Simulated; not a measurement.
Program: an electronic-structure code.

input.yaml

```yaml
crystal:
  periodic: [false, false, false]
  atoms:
    - { symbol: B, position_ang: [0.622945, -0.111942, -0.397376] }
    - { symbol: H, position_ang: [1.227726, 0.128867, 0.618917] }
    - { symbol: "N", position_ang: [1.068205, -1.162875, -1.220348] }
    - { symbol: H, position_ang: [1.882114, -1.718305, -1.009171] }
    - { symbol: H, position_ang: [0.60906, -1.404746, -2.088312] }
    - { symbol: O, position_ang: [-0.48379, 0.606094, -0.765562] }
    - { symbol: H, position_ang: [-0.69325, 1.300855, -0.119664] }
    - { symbol: S, position_ang: [-0.73727, 2.668719, 1.958577] }
    - { symbol: H, position_ang: [-1.244797, 1.663025, 2.702964] }
    - { symbol: H, position_ang: [0.532257, 2.248808, 2.136575] }
basis:
  gaussian: { orbitals: "6-31G*" }
hamiltonian:
  xc: b3lyp
  dispersion: d4
neb:
  order_check: false
  images: 9
  f_tol: 0.05
  max_iterations: 8
  spring: { min: 2.0, max: 10.0 }
  final_atoms:
    - { symbol: B, position_ang: [-0.36425718, 0.52412855, -0.28624628] }
    - { symbol: H, position_ang: [1.47232394, -0.06720817, 3.02238926] }
    - { symbol: "N", position_ang: [0.77915058, 0.06847616, -0.98003331] }
    - { symbol: H, position_ang: [0.85566312, -0.85990742, -1.37330259] }
    - { symbol: H, position_ang: [1.60805701, 0.62639062, -1.11655477] }
    - { symbol: O, position_ang: [-1.4907067, -0.2319107, -0.07791869] }
    - { symbol: H, position_ang: [-1.42506696, -1.12464348, -0.44431277] }
    - { symbol: S, position_ang: [-0.47264183, 2.2258727, 0.4368622] }
    - { symbol: H, position_ang: [0.74258987, 2.65738061, 0.03772361] }
  initial_path: idpp
```

Run as:

```bash
$ dft run input.yaml --threads 1 --pin off --max-ram 2048MiB --backend cpu --events-out ev --progress --plain --runs-dir out
```

Q: What happens when this is run?

A: The program refused the input.

```
Error: invalid value for `neb.final_atoms`: lists 9 atoms but crystal.atoms has 10 — the final endpoint must contain the same atoms in the same order
```

Cost: a run of the B3LYP-D4/6-31G* path search behind this (10 atoms in its input) lasted 0.02 s of wall time on one thread of Arm Neoverse V2. The host was shared, so the time is rough. The program was a development build.
